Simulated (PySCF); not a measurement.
PySCF input for C2H9FSi2, SMILES C[C@H]([SiH3])[SiH2]F, PBE/def2-TZVP. The structure is a stationary point at PBE0-D3(BJ)/def2-SVP. The structure was generated by enumeration; whether it is a known compound was not checked. The values are those of a single conformer.

```python
import numpy as np
from pyscf import gto, scf, dft, lo
from pyscf.data import radii
from pyscf.prop.polarizability import rks as pol

mol = gto.M(
    atom='''
    C     0.70223447    1.67086310    0.15728481
    C     0.33092167    0.21760774    0.49263590
    Si    1.79873726   -0.95356850    0.26926532
    Si   -1.17423435   -0.34735235   -0.45741598
    F    -2.38418631    0.71470176   -0.19130198
    H    -0.14613716    2.35144765    0.32846847
    H     0.99818163    1.77667864   -0.89937156
    H     1.54490735    2.02932632    0.76975486
    H     0.05229021    0.13602474    1.56121922
    H     1.42772937   -2.35225075    0.64664520
    H     2.93611439   -0.50256174    1.12896785
    H     2.25151743   -0.94800527   -1.15666134
    H    -0.91189437   -0.35384485   -1.92565639
    H    -1.63700957   -1.68706400    0.00293649
    ''',
    basis='def2-TZVP',
    charge=0,
    spin=0,
    max_memory=1600,
    verbose=4,
)
mf = dft.RKS(mol, xc='pbe').density_fit(auxbasis='def2-universal-jkfit')
mf.grids.level = 3
mf.conv_tol = 1e-10
mf.max_cycle = 100
mf.kernel()
mf.analyze()

dm = mf.make_rdm1()
dma, dmb = (dm[0], dm[1]) if dm.ndim == 3 else (dm / 2, dm / 2)
S, Zs, sl = mol.intor('int1e_ovlp'), mol.atom_charges(), mol.aoslice_by_atom()[:, 2:]
def atom_sum(d, blocks=sl):
    return np.array([d[p0:p1].sum() for p0, p1 in blocks])
pop = {'Mulliken': (atom_sum(np.diag(dma @ S)), atom_sum(np.diag(dmb @ S)))}
for name, c in (('lowdin', lo.orth_ao(mol, 'lowdin', pre_orth_ao=None)), ('meta_lowdin', lo.orth_ao(mol, 'meta_lowdin'))):
    c = S @ c
    pop[name] = (atom_sum(np.diag(c.T @ dma @ c)), atom_sum(np.diag(c.T @ dmb @ c)))
orbo = mf.mo_coeff[:, mf.mo_occ > 0]
c = S @ lo.vec_lowdin(lo.iao.iao(mol, orbo), S)
ref = lo.iao.reference_mol(mol).aoslice_by_atom()[:, 2:]
pop['IAO'] = (atom_sum(np.diag(c.T @ dma @ c), ref), atom_sum(np.diag(c.T @ dmb @ c), ref))
for name, (a, b) in pop.items():
    print(name, 'charges', (Zs - a - b).round(4), 'spin', (a - b).round(4))
PS, RS = (dma + dmb) @ S, (dma - dmb) @ S
mayer = np.array([[(PS[a:b, c:d] * PS[c:d, a:b].T + RS[a:b, c:d] * RS[c:d, a:b].T).sum() for c, d in sl] for a, b in sl])
c = S @ lo.orth_ao(mol, 'lowdin', pre_orth_ao=None)
wa, wb = c.T @ dma @ c, c.T @ dmb @ c
wiberg = np.array([[2 * (wa[a:b, e:f]**2 + wb[a:b, e:f]**2).sum() for e, f in sl] for a, b in sl])
for i in range(mol.natm):
    for j in range(i):
        if max(mayer[i, j], wiberg[i, j]) > 0.1:
            print(f'bond order {mol.atom_symbol(j)}{j + 1}-{mol.atom_symbol(i)}{i + 1}: Mayer {mayer[i, j]:.3f}, Wiberg (Lowdin) {wiberg[i, j]:.3f}')
# multipoles about the centre of nuclear charge
Zn = np.array([gto.charge(mol.atom_pure_symbol(i)) for i in range(mol.natm)])
O = Zn @ mol.atom_coords() / Zn.sum()
R = mol.atom_coords() - O
with mol.with_common_orig(O):
    r, rr = mol.intor('int1e_r'), mol.intor('int1e_rr').reshape(3, 3, mol.nao, mol.nao)
dip = (Zs @ R - np.einsum('xij,ij->x', r, dma + dmb)) * 2.541746473
q2 = np.einsum('a,ax,ay->xy', Zs, R, R) - np.einsum('xyij,ij->xy', rr, dma + dmb)
quad = (1.5 * q2 - 0.5 * np.trace(q2) * np.eye(3)) * 1.3450342
print('dipole / D', dip.round(4), 'traceless quadrupole (Buckingham) / D A', quad.round(4))
# charges fitted to the electrostatic potential on shells of 1.4 to 2.0 van der Waals radii
rv = radii.VDW[Zn]
leb = dft.LebedevGrid.MakeAngularGrid(50)[:, :3]
pts = np.vstack([p for s in (1.4, 1.6, 1.8, 2.0) for i in range(mol.natm) for p in [mol.atom_coord(i) + s * rv[i] * leb]
                 for p in [p[(np.linalg.norm(p[:, None] - mol.atom_coords(), axis=2) >= s * rv - 1e-6).all(1)]]])
A = 1 / np.linalg.norm(pts[:, None] - mol.atom_coords(), axis=2)
V = A @ Zs - np.hstack([np.einsum('gij,ij->g', mol.intor('int1e_grids', grids=p), dma + dmb) for p in np.array_split(pts, 40)])
n = mol.natm
esp = np.linalg.solve(np.block([[A.T @ A, np.ones((n, 1))], [np.ones((1, n)), np.zeros((1, 1))]]), np.r_[A.T @ V, mol.charge])[:n]
print('ESP charges', esp.round(4))
p = pol.Polarizability(mf)
p.max_cycle_cphf = 60
try:
    alpha = p.polarizability()
except RuntimeError as err:
    print('polarisability failed:', err)
```

Program output:

```
PySCF version 2.14.0

[INPUT] verbose = 4
[INPUT] num. atoms = 14
[INPUT] num. electrons = 58
[INPUT] charge = 0
[INPUT] spin (= nelec alpha-beta = 2S) = 0
[INPUT] symmetry False subgroup None
[INPUT] Mole.unit = angstrom
[INPUT] Symbol           X                Y                Z      unit          X                Y                Z       unit  Magmom
[INPUT]  1 C      0.702234470000   1.670863100000   0.157284810000 AA    1.327030823529   3.157473650642   0.297225214454 Bohr   0.0
[INPUT]  2 C      0.330921670000   0.217607740000   0.492635900000 AA    0.625351324984   0.411219031186   0.930946930129 Bohr   0.0
[INPUT]  3 Si     1.798737260000  -0.953568500000   0.269265320000 AA    3.399120791451  -1.801983306012   0.508837709643 Bohr   0.0
[INPUT]  4 Si    -1.174234350000  -0.347352350000  -0.457415980000 AA   -2.218981327557  -0.656400810224  -0.864390927200 Bohr   0.0
[INPUT]  5 F     -2.384186310000   0.714701760000  -0.191301980000 AA   -4.505459155837   1.350590587145  -0.361508349287 Bohr   0.0
[INPUT]  6 H     -0.146137160000   2.351447650000   0.328468470000 AA   -0.276159209022   4.443592054752   0.620715448855 Bohr   0.0
[INPUT]  7 H      0.998181630000   1.776678640000  -0.899371560000 AA    1.886289903272   3.357436040965  -1.699565932623 Bohr   0.0
[INPUT]  8 H      1.544907350000   2.029326320000   0.769754860000 AA    2.919451779328   3.834870962171   1.454625868453 Bohr   0.0
[INPUT]  9 H      0.052290210000   0.136024740000   1.561219220000 AA    0.098814175896   0.257049504765   2.950276746207 Bohr   0.0
[INPUT] 10 H      1.427729370000  -2.352250750000   0.646645200000 AA    2.698017489298  -4.445109693803   1.221982327765 Bohr   0.0
[INPUT] 11 H      2.936114390000  -0.502561740000   1.128967850000 AA    5.548452067494  -0.949704049285   2.133440039939 Bohr   0.0
[INPUT] 12 H      2.251517430000  -0.948005270000  -1.156661340000 AA    4.254751307385  -1.791470324944  -2.185773151472 Bohr   0.0
[...]
MO #201 energy= 6.09790366109748   occ= 0
MO #202 energy= 6.126732249179     occ= 0
MO #203 energy= 6.33464682208881   occ= 0
MO #204 energy= 6.38872373665667   occ= 0
MO #205 energy= 6.73865202994577   occ= 0
MO #206 energy= 6.7399672668147    occ= 0
MO #207 energy= 6.75448310401562   occ= 0
MO #208 energy= 6.76085396634083   occ= 0
MO #209 energy= 6.7865765775612    occ= 0
MO #210 energy= 6.81534608381398   occ= 0
MO #211 energy= 7.05405023953259   occ= 0
MO #212 energy= 8.16478352703916   occ= 0
MO #213 energy= 8.17505712036635   occ= 0
MO #214 energy= 8.40639513005127   occ= 0
MO #215 energy= 8.4288997448431    occ= 0
MO #216 energy= 8.58638246344412   occ= 0
MO #217 energy= 10.9526328359544   occ= 0
MO #218 energy= 11.2533867051999   occ= 0
MO #219 energy= 21.9882521374688   occ= 0
MO #220 energy= 22.023894613899    occ= 0
MO #221 energy= 56.4557801827356   occ= 0
 ** Mulliken pop on meta-lowdin orthogonal AOs  **
 ** Mulliken pop  **
pop of  0 C 1s            1.99985
pop of  0 C 2s            1.03285
pop of  0 C 3s            0.00192
pop of  0 C 4s            0.00075
pop of  0 C 5s            0.00002
pop of  0 C 2px           1.13462
pop of  0 C 2py           1.02389
pop of  0 C 2pz           1.13215
pop of  0 C 3px           0.00186
pop of  0 C 3py           0.00229
pop of  0 C 3pz           0.00178
pop of  0 C 4px           0.00068
pop of  0 C 4py           0.00057
pop of  0 C 4pz           0.00025
pop of  0 C 3dxy          0.00074
pop of  0 C 3dyz          0.00021
pop of  0 C 3dz^2         0.00103
pop of  0 C 3dxz          0.00066
pop of  0 C 3dx2-y2       0.00076
pop of  0 C 4dxy          0.00033
pop of  0 C 4dyz          0.00015
pop of  0 C 4dz^2         0.00017
pop of  0 C 4dxz          0.00019
pop of  0 C 4dx2-y2       0.00013
pop of  0 C 4f-3          0.00049
pop of  0 C 4f-2          0.00006
pop of  0 C 4f-1          0.00004
pop of  0 C 4f+0          0.00060
pop of  0 C 4f+1          0.00042
pop of  0 C 4f+2          0.00005
pop of  0 C 4f+3          0.00016
pop of  1 C 1s            1.99986
pop of  1 C 2s            1.08112
pop of  1 C 3s            0.00099
pop of  1 C 4s            0.00272
pop of  1 C 5s            0.00024
pop of  1 C 2px           1.20938
pop of  1 C 2py           1.07941
pop of  1 C 2pz           1.14527
pop of  1 C 3px           0.00094
pop of  1 C 3py           0.00146
pop of  1 C 3pz           0.00147
pop of  1 C 4px           0.00136
pop of  1 C 4py           0.00064
pop of  1 C 4pz           0.00054
pop of  1 C 3dxy          0.00124
pop of  1 C 3dyz          0.00100
pop of  1 C 3dz^2         0.00059
pop of  1 C 3dxz          0.00061
pop of  1 C 3dx2-y2       0.00035
pop of  1 C 4dxy          0.00024
pop of  1 C 4dyz          0.00023
pop of  1 C 4dz^2         0.00046
pop of  1 C 4dxz          0.00015
pop of  1 C 4dx2-y2       0.00038
pop of  1 C 4f-3          0.00048
pop of  1 C 4f-2          0.00008
pop of  1 C 4f-1          0.00004
pop of  1 C 4f+0          0.00070
pop of  1 C 4f+1          0.00038
pop of  1 C 4f+2          0.00005
pop of  1 C 4f+3          0.00021
pop of  2 Si 1s           1.99998
pop of  2 Si 2s           1.99955
pop of  2 Si 3s           1.09293
pop of  2 Si 4s           0.00291
pop of  2 Si 5s           0.00025
pop of  2 Si 2px          1.99978
pop of  2 Si 2py          1.99978
pop of  2 Si 2pz          1.99978
pop of  2 Si 3px          0.77701
pop of  2 Si 3py          0.79769
pop of  2 Si 3pz          0.85528
pop of  2 Si 4px          0.00632
pop of  2 Si 4py          0.00673
pop of  2 Si 4pz          0.00703
pop of  2 Si 5px          0.00071
pop of  2 Si 5py          0.00073
pop of  2 Si 5pz          0.00050
pop of  2 Si 6px          0.00011
pop of  2 Si 6py          0.00009
pop of  2 Si 6pz          0.00008
pop of  2 Si 3dxy         0.00503
pop of  2 Si 3dyz         0.00219
pop of  2 Si 3dz^2        0.00633
pop of  2 Si 3dxz         0.00484
pop of  2 Si 3dx2-y2      0.00450
pop of  2 Si 4dxy         0.00094
pop of  2 Si 4dyz         0.00049
pop of  2 Si 4dz^2        0.00152
pop of  2 Si 4dxz         0.00220
pop of  2 Si 4dx2-y2      0.00241
pop of  2 Si 4f-3         0.00045
pop of  2 Si 4f-2         0.00009
pop of  2 Si 4f-1         0.00004
pop of  2 Si 4f+0         0.00050
pop of  2 Si 4f+1         0.00049
pop of  2 Si 4f+2         0.00021
pop of  2 Si 4f+3         0.00026
pop of  3 Si 1s           1.99998
pop of  3 Si 2s           1.99957
pop of  3 Si 3s           1.02431
pop of  3 Si 4s           0.00538
pop of  3 Si 5s           0.00039
pop of  3 Si 2px          1.99979
pop of  3 Si 2py          1.99979
pop of  3 Si 2pz          1.99979
pop of  3 Si 3px          0.54276
pop of  3 Si 3py          0.64351
pop of  3 Si 3pz          0.80205
pop of  3 Si 4px          0.01021
pop of  3 Si 4py          0.01018
pop of  3 Si 4pz          0.00998
pop of  3 Si 5px          0.00160
pop of  3 Si 5py          0.00118
pop of  3 Si 5pz          0.00064
pop of  3 Si 6px          0.00017
pop of  3 Si 6py          0.00013
pop of  3 Si 6pz          0.00010
pop of  3 Si 3dxy         0.00496
pop of  3 Si 3dyz         0.00684
pop of  3 Si 3dz^2        0.00819
pop of  3 Si 3dxz         0.00929
pop of  3 Si 3dx2-y2      0.01407
pop of  3 Si 4dxy         0.00425
pop of  3 Si 4dyz         0.00068
pop of  3 Si 4dz^2        0.00369
pop of  3 Si 4dxz         0.00132
pop of  3 Si 4dx2-y2      0.00245
pop of  3 Si 4f-3         0.00063
pop of  3 Si 4f-2         0.00026
pop of  3 Si 4f-1         0.00018
pop of  3 Si 4f+0         0.00089
pop of  3 Si 4f+1         0.00038
pop of  3 Si 4f+2         0.00015
pop of  3 Si 4f+3         0.00066
pop of  4 F 1s            1.99995
pop of  4 F 2s            1.84850
pop of  4 F 3s            0.00164
pop of  4 F 4s            0.00049
pop of  4 F 5s            0.00004
pop of  4 F 2px           1.84085
pop of  4 F 2py           1.85852
pop of  4 F 2pz           1.92187
pop of  4 F 3px           0.00143
pop of  4 F 3py           0.00176
pop of  4 F 3pz           0.00262
pop of  4 F 4px           0.00049
pop of  4 F 4py           0.00043
pop of  4 F 4pz           0.00012
pop of  4 F 3dxy          0.00296
pop of  4 F 3dyz          0.00082
pop of  4 F 3dz^2         0.00102
pop of  4 F 3dxz          0.00107
pop of  4 F 3dx2-y2       0.00165
pop of  4 F 4dxy          0.00055
pop of  4 F 4dyz          0.00014
pop of  4 F 4dz^2         0.00019
pop of  4 F 4dxz          0.00018
pop of  4 F 4dx2-y2       0.00026
pop of  4 F 4f-3          0.00008
pop of  4 F 4f-2          0.00004
pop of  4 F 4f-1          0.00002
pop of  4 F 4f+0          0.00002
pop of  4 F 4f+1          0.00003
pop of  4 F 4f+2          0.00001
pop of  4 F 4f+3          0.00006
pop of  5 H 1s            0.86854
pop of  5 H 2s            0.00418
pop of  5 H 3s            0.00258
pop of  5 H 2px           0.00035
pop of  5 H 2py           0.00031
pop of  5 H 2pz           0.00007
pop of  6 H 1s            0.87711
pop of  6 H 2s            0.00337
pop of  6 H 3s            0.00246
pop of  6 H 2px           0.00011
pop of  6 H 2py           0.00008
pop of  6 H 2pz           0.00053
pop of  7 H 1s            0.87481
pop of  7 H 2s            0.00356
pop of  7 H 3s            0.00244
pop of  7 H 2px           0.00033
pop of  7 H 2py           0.00017
pop of  7 H 2pz           0.00022
pop of  8 H 1s            0.85703
pop of  8 H 2s            0.00387
pop of  8 H 3s            0.00244
pop of  8 H 2px           0.00022
pop of  8 H 2py           0.00010
pop of  8 H 2pz           0.00050
pop of  9 H 1s            1.07103
pop of  9 H 2s            0.00294
pop of  9 H 3s            0.00053
pop of  9 H 2px           0.00022
pop of  9 H 2py           0.00271
pop of  9 H 2pz           0.00021
pop of  10 H 1s           1.06818
pop of  10 H 2s           0.00299
pop of  10 H 3s           0.00052
pop of  10 H 2px          0.00171
pop of  10 H 2py          0.00034
pop of  10 H 2pz          0.00102
pop of  11 H 1s           1.07448
pop of  11 H 2s           0.00283
pop of  11 H 3s           0.00059
pop of  11 H 2px          0.00030
pop of  11 H 2py          0.00002
pop of  11 H 2pz          0.00285
pop of  12 H 1s           1.09913
pop of  12 H 2s           0.00330
pop of  12 H 3s           0.00100
pop of  12 H 2px          0.00022
pop of  12 H 2py          0.00012
pop of  12 H 2pz          0.00383
pop of  13 H 1s           1.09483
pop of  13 H 2s           0.00343
pop of  13 H 3s           0.00094
pop of  13 H 2px          0.00071
pop of  13 H 2py          0.00293
pop of  13 H 2pz          0.00049
 [note: PySCF takes these on meta-Lowdin orbitals]
 ** Mulliken atomic charges  **
charge of    0C =     -0.33969
charge of    1C =     -0.53259
charge of    2Si =      0.42027
charge of    3Si =      0.88961
charge of    4F =     -0.48781
charge of    5H =      0.12397
charge of    6H =      0.11634
charge of    7H =      0.11847
charge of    8H =      0.13583
charge of    9H =     -0.07764
charge of   10H =     -0.07476
charge of   11H =     -0.08107
charge of   12H =     -0.10761
charge of   13H =     -0.10333
Dipole moment(X, Y, Z, Debye):  1.10551,  0.03666,  0.43280
Mulliken charges [-0.376  -0.1957  0.093   0.4196 -0.301   0.1414  0.127   0.1295  0.1055
 -0.0192 -0.0198 -0.0197 -0.0441 -0.0407] spin [0. 0. 0. 0. 0. 0. 0. 0. 0. 0. 0. 0. 0. 0.]
lowdin charges [-0.3203 -0.4957  0.2368  0.1752 -0.0047  0.1288  0.1293  0.1257  0.1721
 -0.0262 -0.0261 -0.0269 -0.0341 -0.0337] spin [0. 0. 0. 0. 0. 0. 0. 0. 0. 0. 0. 0. 0. 0.]
meta_lowdin charges [-0.3397 -0.5326  0.4203  0.8896 -0.4878  0.124   0.1163  0.1185  0.1358
 -0.0776 -0.0748 -0.0811 -0.1076 -0.1033] spin [0. 0. 0. 0. 0. 0. 0. 0. 0. 0. 0. 0. 0. 0.]
IAO charges [-0.4234 -0.67    0.552   1.0444 -0.5228  0.1531  0.1447  0.1471  0.1636
 -0.1041 -0.1008 -0.1081 -0.1404 -0.1354] spin [0. 0. 0. 0. 0. 0. 0. 0. 0. 0. 0. 0. 0. 0.]
bond order C1-C2: Mayer 0.966, Wiberg (Lowdin) 1.266
bond order C1-Si3: Mayer 0.028, Wiberg (Lowdin) 0.174
bond order C2-Si3: Mayer 0.984, Wiberg (Lowdin) 1.132
bond order C1-Si4: Mayer 0.037, Wiberg (Lowdin) 0.175
bond order C2-Si4: Mayer 0.997, Wiberg (Lowdin) 1.129
bond order Si3-Si4: Mayer 0.077, Wiberg (Lowdin) 0.200
bond order Si4-F5: Mayer 1.102, Wiberg (Lowdin) 1.703
bond order C1-H6: Mayer 0.957, Wiberg (Lowdin) 0.894
bond order C1-H7: Mayer 0.964, Wiberg (Lowdin) 0.897
bond order C1-H8: Mayer 0.959, Wiberg (Lowdin) 0.897
bond order C2-H9: Mayer 0.886, Wiberg (Lowdin) 0.772
bond order Si3-H10: Mayer 0.948, Wiberg (Lowdin) 0.945
bond order Si3-H11: Mayer 0.940, Wiberg (Lowdin) 0.942
bond order Si3-H12: Mayer 0.944, Wiberg (Lowdin) 0.948
bond order Si4-H13: Mayer 0.924, Wiberg (Lowdin) 0.925
bond order Si4-H14: Mayer 0.927, Wiberg (Lowdin) 0.926
dipole / D [1.1055 0.0367 0.4328] traceless quadrupole (Buckingham) / D A [[-5.2475  3.6722 -0.2023]
 [ 3.6722  1.7706  0.4666]
 [-0.2023  0.4666  3.4769]]
ESP charges [-0.5325  0.0364  0.0341  0.3768 -0.246   0.1544  0.1569  0.1495  0.096
 -0.0382 -0.019  -0.0249 -0.0638 -0.0798]
Isotropic polarizability 78.5972563497
Polarizability anisotropy 12.6602662848
```

The calculation finished and met its thresholds. The polarizabilities are in bohr³. The anisotropy that PySCF prints uses only the diagonal elements of the tensor, so it depends on the axes; here the off-diagonal elements are not negligible (xz = 4.44 bohr³), and the rotationally invariant anisotropy is larger than the printed value.

Cost: around 110 core-seconds (rough).
